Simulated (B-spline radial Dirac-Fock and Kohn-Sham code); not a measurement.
Z = 97 (berkelium), transition energy 251 keV. These are calculated numbers from a radial finite-basis atomic code; the model is a Dirac-Hartree-Slater potential of the neutral atom with a Latter tail (no hole, which puts coefficients of high multipoles low close above an edge), finite nucleus with surface currents. Subshells that would emit electrons below 1 keV are left out.

Problem. A pure transition shows α(K) = 2.03, L1/L2 = 7.04 and L1/L3 = 240. What is its multipolarity?
A. E2
B. E4
C. M3
D. E1
E. M1
F. M4
G. M2
H. E3

Solution. E. For comparison, α(K), L1/L2, L1/L3 are E1 0.0510, 2.67, 4.46; E2 0.106, 0.196, 0.517; E3 0.244, 0.127, 0.450; E4 0.547, 0.109, 0.440; M2 5.83, 6.13, 9.50; M3 11.6, 4.60, 1.85; M4 22.1, 3.65, 0.770.
